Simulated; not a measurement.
Values are calculated unless marked as measured or tabulated.
All-electron atom: Rn2+ in [Hg] 6p4.

Code: a radial shooting solver on a logarithmic mesh with Libxc functionals. Model: Dirac Kohn-Sham, Slater X-alpha with alpha = 0.738, spin-unpolarised, spherical densities, finite nucleus; open shells fill j = l - 1/2 first; Fermi nuclear charge, rms radius 5.6915 fm.

Energy parts (eV):
part                   energy
total              -643078.18
kinetic             761779.50
electron-nucleus  -1636348.83
Hartree             243628.12
exchange            -12136.98

Orbitals (lengths in bohr, moments of r in powers of bohr; <r^-3> diverges for s and p1/2):
\begin{tabular}{lrrrrr}
orbital & occ. & eigenvalue (eV) & <r^4> & <r^-3> & <r> \\ \hline
1s1/2 & 2 & -98399.57 & 2.789e-07 & - & 0.01505 \\
2s1/2 & 2 & -17934.05 & 0.00003906 & - & 0.06253 \\
2p1/2 & 2 & -17275.65 & 0.00002270 & - & 0.05100 \\
2p3/2 & 4 & -14521.59 & 0.00003882 & 27740 & 0.06042 \\
3s1/2 & 2 & -4415.993 & 0.001398 & - & 0.1625 \\
3p1/2 & 2 & -4113.270 & 0.001198 & - & 0.1531 \\
3p3/2 & 4 & -3490.005 & 0.001774 & 6686 & 0.1702 \\
3d3/2 & 4 & -2991.996 & 0.001144 & 1182 & 0.1473 \\
3d5/2 & 6 & -2861.252 & 0.001284 & 943.3 & 0.1525 \\
4s1/2 & 2 & -1068.226 & 0.02961 & - & 0.3563 \\
4p1/2 & 2 & -934.0647 & 0.03067 & - & 0.3558 \\
4p3/2 & 4 & -776.9866 & 0.04436 & 1696 & 0.3912 \\
4d3/2 & 4 & -558.0838 & 0.04892 & 276.3 & 0.3917 \\
4d5/2 & 6 & -528.7557 & 0.05442 & 215.0 & 0.4027 \\
4f5/2 & 6 & -242.4107 & 0.06895 & 50.08 & 0.4030 \\
4f7/2 & 8 & -235.2957 & 0.07283 & 47.24 & 0.4087 \\
5s1/2 & 2 & -221.1906 & 0.6172 & - & 0.7674 \\
5p1/2 & 2 & -172.2195 & 0.7846 & - & 0.8083 \\
5p3/2 & 4 & -139.0273 & 1.170 & 354.9 & 0.8926 \\
5d3/2 & 4 & -68.4599 & 2.509 & 43.49 & 1.050 \\
5d5/2 & 6 & -63.9409 & 2.863 & 33.19 & 1.084 \\
6s1/2 & 2 & -40.0074 & 19.25 & - & 1.803 \\
6p1/2 & 2 & -27.7686 & 34.67 & - & 2.068 \\
6p3/2 & 2 & -23.3036 & 54.00 & 46.67 & 2.313 \\
\end{tabular}

The highest occupied level is 6p3/2 at -23.304 eV. The density falls to 0.001 e/bohr^3 at r = 3.97 bohr.

The calculation behind this took 0.22 s of wall time on one thread (processor not recorded).
